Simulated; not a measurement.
Calculated with an electronic-structure code (gas phase, PBE0-D4/def2-TZVP geometries, no zero-point term in ΔE). CBS: MP2 limit from def2 TZ/QZ plus the TZ coupled-cluster correction, frozen cores. This one scheme is used for every species. DFT in def2-TZVPP. B3LYP here is the variant with VWN-RPA as its local correlation; programs differ in this. For Ge outer-core shells are correlated without core-valence functions, which leaves a few kJ/mol of doubt a bond. Scalar relativity is left out up to krypton. One conformer a species, not always the lowest.

Reaction (ligand exchange at a Ge–O bond): `FC(F)(F)[O][GeH2][O]C(F)(F)F` + HCl → `FC(F)(F)[O][GeH2][Cl]` + `OC(F)(F)F`

(1) Is it downhill or uphill in electronic energy at CCSD(T)/CBS, and by how much? (Estimate.)

(2) What do these levels give: PBE0-D4, ωB97M-V, PBE, r2SCAN, B3LYP, HF/def2-TZVPP, MP2/def2-TZVPP, SCS-MP2/def2-TZVPP, CCSD/def2-TZVPP, CCSD(T)/def2-TZVPP, HF/def2-QZVPP, MP2/def2-QZVPP? (Best estimate.)

Largest T1 diagnostic among the species: 0.012.

Results:

(1) Computed: Downhill: ΔE = -8.6 kcal/mol.

(2) The calculation gave: PBE0-D4 -10.6, ωB97M-V -9.1, PBE -11.0, r2SCAN -9.8, B3LYP -10.0, HF/def2-TZVPP -10.1, MP2/def2-TZVPP -8.4, SCS-MP2/def2-TZVPP -8.0, CCSD/def2-TZVPP -7.9, CCSD(T)/def2-TZVPP -7.7, HF/def2-QZVPP -9.9, MP2/def2-QZVPP -8.9 kcal/mol.

In def2-TZVPP, CCSD(T) changes the Hartree–Fock value by +2.4 kcal/mol (the triples alone add +0.2 kcal/mol) and MP2 changes it by +1.6 kcal/mol. The D4 term adds +1.0 kcal/mol with B3LYP and +0.7 kcal/mol with PBE0; it sums over pairs of atoms, weighted by their polarisabilities, and B3LYP, whose exchange is more repulsive, gets the larger term.

Wall times of runs on species here (2 to 13 atoms): CCSD(T)/def2-QZVPP single point, 0.95 s on 2 threads; PBE0-D4/def2-TZVP vibrational analysis (3 runs), 1.5 s to 2.3 min each on 2 to 4 threads, plus one NVIDIA H100 GPU for one of the runs. The processor was AMD EPYC 7R13 (where recorded). Some hosts and some GPUs were shared, so the times are rough. The program was a development build.
